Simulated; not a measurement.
One start relaxed at several levels (unnamed code in 6-31G; correlated levels with the program's default frozen cores; the program runs unrestricted): [iminoborane]+ (intended: bonds B1–N2, B1–H3, N2–H4), bond B1-H3 stretched by 1.4 A.

```xyz
4

B      0.2319     0.0019     0.0065
N     -1.0068    -0.0275    -0.0307
H      2.7694     0.0570     0.0822
H     -1.9946    -0.0314    -0.0579
```
Charge +1, spin multiplicity 2.

Bonds are judged by distance (1.2 times the sum of covalent radii, 1.32 for bridging hydrogen, 1.5 where pieces are held stiffly; atoms across a flat four-ring of two O, N, S or halogen bridges, and doubly bridged s-block atoms, are not joined).

The multiplicity alone is fixed; the levels may sit in different spatial states.

```tsv
level	first stationary point	lowering from it (kcal/mol)	final structure	point group	B–N bonds (Å)	B–H bonds (Å)	N–H bonds (Å)	lowest mode (cm⁻¹)	rough cost (core-s, shared machine)
HF	minimum	0.0	same bonds	C∞v	1.311	1.157	1.000	500	10
PBE	minimum	0.0	same bonds	C∞v	1.327	1.179	1.025	406	40
MP2	minimum	0.0	same bonds	C∞v	1.326	1.169	1.018	397	20
CCSD(T)	minimum	0.0	same bonds	C∞v	(withheld)	(withheld)	(withheld)	(withheld)	50
```

### Question
Estimate the withheld CCSD(T) entries.

### Answer

- CCSD(T), B–N bonds (Å): 1.333
- CCSD(T), B–H bonds (Å): 1.177
- CCSD(T), N–H bonds (Å): 1.022
- CCSD(T), lowest mode (cm⁻¹): 383

The multiplicity was held at 2; other spin states were not compared, and one may lie lower.
HF: At the end point <S²> = 0.76.
HF, PBE, CCSD(T): This linear structure has bending modes that are not degenerate, as happens for one component of a Π or Δ state; one real determinant describes such a state only in part.
PBE: At the end point <S²> = 0.75.
MP2, CCSD(T): At the end point <S²> of the reference = 0.77.
MP2: Another run at this linear structure gives bending modes that are not degenerate, as happens for one component of a Π or Δ state; one real determinant describes such a state only in part.
